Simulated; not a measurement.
Values are calculated unless marked as measured or tabulated.
Species: Es I. Configuration: [Rn] 5f11 7s1 7f1 (not the ground configuration).

Code: a radial shooting solver on a logarithmic mesh with Libxc functionals. Model: non-relativistic Kohn-Sham, PBE, spin-polarised, spherical densities, point nucleus; open shells are filled with parallel spins first (spin-orbit coupling, left out, can overturn this in heavy ions); relativity is left out, which matters for an element this heavy.

Energy parts (hartree):
part                       energy
total                 -30549.6097
kinetic                30543.8927
electron-nucleus      -72484.3007
Hartree                11882.2950
exchange-correlation    -491.4966

Orbitals (lengths in bohr, moments of r in powers of bohr; <r^-3> diverges for s and p1/2; r(90%) holds 90 % of the orbital's charge):
orbital  occ.  eigenvalue (hartree)    <1/r>  r(90%)    <r^-3>      <r>
1s up       1             -4299.272    98.44  0.0271         -  0.01527
1s down     1             -4299.271    98.44  0.0271         -  0.01527
2s up       1             -756.8303    23.42  0.0975         -  0.06372
2s down     1             -756.8285    23.42  0.0975         -  0.06372
2p up       3             -734.0953    23.47  0.0865     35390  0.05368
2p down     3             -734.0942    23.47  0.0865     35390  0.05368
3s up       1             -195.2861    9.282   0.229         -   0.1577
3s down     1             -195.2648    9.283   0.229         -   0.1577
3p up       3             -183.9795    9.252   0.222      8140   0.1493
3p down     3             -183.9599    9.252   0.222      8140   0.1493
3d up       5             -162.8518    9.212   0.198      1494   0.1290
3d down     5             -162.8374    9.213   0.198      1494   0.1289
4s up       1             -51.08845    4.267   0.472         -   0.3322
4s down     1             -51.08046    4.267   0.472         -   0.3321
4p up       3             -45.72947    4.196   0.474      2180   0.3303
4p down     3             -45.72091    4.196   0.474      2180   0.3303
4d up       5             -35.69981    4.056   0.476     371.2   0.3238
4d down     5             -35.68952    4.056   0.476     371.2   0.3238
4f up       7             -21.69091    3.846   0.467     99.65   0.3056
4f down     7             -21.67460    3.846   0.467     99.64   0.3056
5s up       1             -11.21104    2.025   0.946         -   0.6727
5s down     1             -11.14503    2.027   0.945         -   0.6721
5p up       3              -9.03879    1.936   0.988     550.9   0.6968
5p down     3              -8.97066    1.939   0.987     552.6   0.6962
5d up       5              -5.18762    1.738    1.10     79.72   0.7616
5d down     5              -5.11581    1.740    1.10     79.98   0.7611
6s up       1              -1.60136   0.8375    2.19         -    1.536
6s down     1              -1.55831   0.8306    2.21         -    1.546
6p up       3              -1.01451   0.7339    2.53     77.76    1.741
6p down     3              -0.97927   0.7271    2.55     75.62    1.753
5f up       7              -0.67719    1.263    1.66     11.95    1.048
5f down     4              -0.60885    1.255    1.68     11.84    1.059
7s up       1              -0.25069   0.2930    6.06         -    4.202
7f up       1              -0.01474  0.05159    37.5  0.003302    26.60

The highest occupied level is 7f up at -0.401 eV. The density falls to 0.001 e/bohr^3 at r = 4.65 bohr. The electron density at the nucleus is 7.021e+05 e/bohr^3. The spin density at the nucleus is 10.81 e/bohr^3 (1s 0.02, 2s -0.24, 3s -0.52, 4s -0.02, 5s -1.75, 6s 2.38, 7s 10.95). Virial ratio -V/T = 2.00019. Summed over all electrons, <r^2> = 890.8 bohr^2, which gives a Langevin (diamagnetic) susceptibility term of -706 x 10^-6 cm^3/mol. Spin moment in Bohr magnetons: 5.

Time and hardware: the calculation behind this took 0.57 s (wall time) on one thread (processor not recorded).
